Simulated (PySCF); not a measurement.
Choosing a molecule for a target property.

Each SMILES stands for a single optimised conformer of the isolated species, non-relativistic unless stated; the electronic structure was computed with PySCF and density fitting.

Dipoles, sizes and rotational constants follow the conformer. The torsions of the flexible species, by atom-mapped SMILES:
- `[CH3:1][P:2]([CH3:3])[c:4]1[cH:5][cH:6][cH:7][cH:8][cH:9]1`: C1–P2–C4–C5 -63°
- `[CH3:1][C:2](=[O:3])[Si@H:4]([NH2:5])[N:6]([SiH3:7])[SiH3:8]`: C1–C2–Si4–N5 -51°, C2–Si4–N6–Si7 167°, H–N5–Si4–C2 173°, H–N5–Si4–C2 -54°
- `[CH3:1][C:2]#[C:3][Si@@H:4]([Cl:5])[CH2:6][CH:7]1[CH2:8][CH2:9]1`: C3–Si4–C6–C7 -61°, Si4–C6–C7–C8 153°
- `[CH3:1][S:2][SiH2:3][Si@H:4]([CH3:5])[SiH2:6][SiH3:7]`: C1–S2–Si3–Si4 172°, S2–Si3–Si4–C5 55°, Si3–Si4–Si6–Si7 55°
- `[CH2:1]=[N+:2]([CH3:3])[CH2:4][CH:5]1[CH2:6][CH2:7]1`: C1–N2–C4–C5 5°, N2–C4–C5–C6 -80°

The conformers of `C[C@@H]1N[Si@@H](N[SiH3])O[SiH2]1` aren't listed.

**Question.** Wanted: dipole moment between 1.1 D and 2.8 D (PBE0/pcSseg-1) and smallest rotational constant below 0.7 GHz (GFN2-xTB), at GFN2-xTB geometries. Which candidate meets both?
A. `CP(C)c1ccccc1`
B. `CC(=O)[Si@H](N)N([SiH3])[SiH3]`
C. `CS[SiH2][Si@H](C)[SiH2][SiH3]`
D. `C(#C[Si@H](CC1CC1)Cl)C`

**Answer.** D. Computed values:
| species | dipole moment | smallest rotational constant |
| --- | --- | --- |
| CS[SiH2][Si@H](C)[SiH2][SiH3] | 1.00 D | 0.478 GHz |
| CP(C)c1ccccc1 | 1.26 D | 0.777 GHz |
| C(#C[Si@H](CC1CC1)Cl)C | 2.54 D | 0.559 GHz |
| CC(=O)[Si@H](N)N([SiH3])[SiH3] | 3.01 D | 0.641 GHz |

**Question.** Wanted: HOMO energy below -10 eV (PBE0/pcSseg-1) and HOMO–LUMO gap below 5.8 eV (PBE0/pcSseg-1), at GFN2-xTB geometries. Which candidate meets both?
A. `C=[N+](C)CC1CC1`
B. `CS[SiH2][Si@H](C)[SiH2][SiH3]`
C. `CP(c1ccccc1)C`
D. `C[C@@H]1N[Si@@H](N[SiH3])O[SiH2]1`

**Answer.** A. Computed values:
```csv
species,HOMO energy,HOMO–LUMO gap
C=[N+](C)CC1CC1,-12.64 eV,5.75 eV
C[C@@H]1N[Si@@H](N[SiH3])O[SiH2]1,-7.00 eV,7.43 eV
CS[SiH2][Si@H](C)[SiH2][SiH3],-6.71 eV,6.09 eV
CP(c1ccccc1)C,-6.31 eV,5.95 eV
```

Timing: 6 timed runs behind this (PBE0/pcSseg-1 NMR shielding; inputs of 19 to 21 atoms) took 25 s to 1.9 min of wall time each (median 53 s), on one thread of various Arm Neoverse processors (where recorded). Some hosts were shared with other jobs, which can slow a run.
